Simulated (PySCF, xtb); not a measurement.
C₄H₅NSi, SMILES C1C[SiH2]C=1C#N.

GFN2-xTB run with xtb at its own geometry gives an orbital gap of 3.50 eV and a dipole moment of 5.07 D.

Geometry optimised at ωB97X-D3(BJ)/def2-SVP. This is a generated structure with no PubChem entry under its InChIKey; it may be hypothetical.

Problem. What does HF/def2-TZVP in PySCF give? (Estimate from the structure and the level; the computed values follow.)

Solution. gap 12.66 eV (levels -10.43 and 2.23 eV), dipole 5.12 D.
